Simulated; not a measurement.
Gas-phase electronic energies from the program, PBE0-D4/def2-TZVP geometries. CCSD(T)/CBS is the MP2 limit (def2-TZVPP, def2-QZVPP) plus CCSD(T) − MP2 in def2-TZVPP, frozen cores. This one scheme is used for every species. Functionals use def2-TZVPP. B3LYP here is the variant with VWN-RPA as its local correlation; programs differ in this. Elements past krypton have def2 core potentials. For Sn outer-core shells are correlated without core-valence functions, which leaves a few kJ/mol of doubt a bond. One conformer a species, not always the lowest.

Consider the hydrogenolysis of the Si–Cl bond: `[CH3][SnH2][SiH2]Cl` + H₂ → `[CH3][SnH2][SiH3]` + HCl.

```csv
level,ΔE (kJ/mol)
PBE-D4,70.0
B3LYP-D4,70.2
ωB97X-V,68.4
MP2/CBS(def2),81.5
```

Task: What does CCSD(T)/CBS give? (An estimate is asked.)

Result: The calculation gave: +70.9 kJ/mol. The listed levels differ from it by -0.9, -0.7, -2.5, 10.6 kJ/mol.

Largest T1 diagnostic among the species: 0.012.

The D4 term adds +8.3 kJ/mol with B3LYP and +4.5 kJ/mol with PBE0; it sums over pairs of atoms, weighted by their polarisabilities, and B3LYP, whose exchange is more repulsive, gets the larger term. In def2-TZVPP, CCSD(T) changes the Hartree–Fock value by +6.1 kJ/mol (the triples alone add +3.2 kJ/mol) and MP2 changes it by +16.7 kJ/mol.

CCSD(T)/CBS has its own doubt, a few kJ/mol and more with outer-core shells, so smaller differences from it don't rank the levels.

Wall-clock times of runs on species here (2 to 11 atoms): CCSD(T)/def2-QZVPP single point (2 runs), 0.15 to 0.95 s each on 2 threads; CCSD(T)/def2-TZVPP single point (4 runs), 0.1 s to 3.6 min each on 2 to 4 threads. The processor was Arm Neoverse V1 (where recorded). Some hosts were shared with other jobs. The program was a development build.
